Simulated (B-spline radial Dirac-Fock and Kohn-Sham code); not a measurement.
Calculated with a radial B-spline solver, using independent-particle photoionisation in a Dirac-Hartree-Slater potential with a Latter tail, all multipoles, thresholds from Dirac-Fock ΔSCF. Kinetic energies are from the vacuum level. Open shells are spread statistically over j, without multiplet splitting. Without correlation, outer binding energies are uncertain by a few eV, most for open f shells.

Question: A free atom or ion in its tabulated ground configuration is ionised with 800 eV photons and gives these photoelectron lines. Identify it and assign the lines.

```tsv
kinetic energy (eV)	relative cross section
276.9	19.2
370.9	25.9
388.7	53.8
554.4	68.2
557.6	100.0
717.1	4.0
745.9	4.1
748.3	8.3
786.2	2.2
786.4	3.2
```

Answer: Mo⁺, [Kr] 4d5. Binding energies are hν less the kinetic energy: 3s 523.1 eV, 3p1/2 429.1 eV, 3p3/2 411.3 eV, 3d3/2 245.6 eV, 3d5/2 242.4 eV, 4s 82.94 eV, 4p1/2 54.11 eV, 4p3/2 51.66 eV, 4d3/2 13.83 eV, 4d5/2 13.62 eV.

Question: A free atom or ion in its tabulated ground configuration is ionised with 1160 eV photons and gives these photoelectron lines. Identify it and assign the lines.

| kinetic energy (eV) | relative cross section |
| --- | --- |
| 355.4 | 36.9 |
| 476.3 | 51.3 |
| 486.4 | 100.0 |
| 1039.9 | 6.0 |
| 1076.4 | 5.0 |
| 1077.7 | 9.7 |
| 1129.7 | 0.57 |
| 1129.8 | 0.84 |

Answer: Mn²⁺, [Ar] 3d5. Binding energies are hν less the kinetic energy: 2s 804.6 eV, 2p1/2 683.7 eV, 2p3/2 673.6 eV, 3s 120.1 eV, 3p1/2 83.59 eV, 3p3/2 82.35 eV, 3d3/2 30.34 eV, 3d5/2 30.22 eV.

Question: A free atom or ion in its tabulated ground configuration is ionised with Ag Lα (2984.4 eV) photons and gives these photoelectron lines. Identify it and assign the lines.

```tsv
kinetic energy (eV)	relative cross section
2102.1	87.0
2229.5	52.5
2241.7	100.0
2854.5	12.7
2893.5	6.0
2895.0	11.5
2952.6	0.35
2952.7	0.52
```

Answer: Fe²⁺, [Ar] 3d6. Binding energies are hν less the kinetic energy: 2s 882.3 eV, 2p1/2 754.9 eV, 2p3/2 742.7 eV, 3s 129.9 eV, 3p1/2 90.89 eV, 3p3/2 89.38 eV, 3d3/2 31.82 eV, 3d5/2 31.66 eV.

Question: A free atom or ion in its tabulated ground configuration is ionised with 2000 eV photons and gives these photoelectron lines. Identify it and assign the lines.

| kinetic energy (eV) | relative cross section |
| --- | --- |
| 84.93 | 22.5 |
| 453.3 | 32.4 |
| 558.1 | 51.4 |
| 1043.4 | 79.0 |
| 1073.0 | 100.0 |
| 1253.2 | 1.9 |
| 1358.7 | 1.3 |
| 1531.7 | 7.7 |
| 1686.6 | 8.8 |
| 1711.9 | 13.1 |
| 1830.6 | 0.50 |
| 1868.8 | 0.33 |
| 1894.8 | 10.6 |
| 1899.6 | 13.3 |
| 1904.3 | 1.5 |
| 1947.5 | 0.57 |
| 1950.1 | 0.81 |

Answer: Mt⁴⁺, [Rn] 5f14 6d5. Binding energies are hν less the kinetic energy: 4p3/2 1915.1 eV, 4d3/2 1546.7 eV, 4d5/2 1441.9 eV, 4f5/2 956.6 eV, 4f7/2 927.0 eV, 5s 746.8 eV, 5p1/2 641.3 eV, 5p3/2 468.3 eV, 5d3/2 313.4 eV, 5d5/2 288.1 eV, 6s 169.4 eV, 6p1/2 131.2 eV, 5f5/2 105.2 eV, 5f7/2 100.4 eV, 6p3/2 95.66 eV, 6d3/2 52.50 eV, 6d5/2 49.89 eV.

Question: A free atom or ion in its tabulated ground configuration is ionised with 2180 eV photons and gives these photoelectron lines. Identify it and assign the lines.

```tsv
kinetic energy (eV)	relative cross section
1543.9	43.7
1646.1	52.1
1668.6	100.0
1848.7	48.6
1852.8	69.9
2053.7	8.4
2086.9	8.2
2090.3	15.5
2136.8	2.4
2137.2	3.5
```

Answer: Ru³⁺, [Kr] 4d5. Binding energies are hν less the kinetic energy: 3s 636.1 eV, 3p1/2 533.9 eV, 3p3/2 511.4 eV, 3d3/2 331.3 eV, 3d5/2 327.2 eV, 4s 126.3 eV, 4p1/2 93.15 eV, 4p3/2 89.65 eV, 4d3/2 43.22 eV, 4d5/2 42.82 eV.

Cost: 3 of the runs behind this needed 1.8 to 6.6 s of wall time each, on one thread of Arm Neoverse V2 or Intel Xeon 6975P-C (Granite Rapids). The hosts were shared with other jobs, which can slow a run.
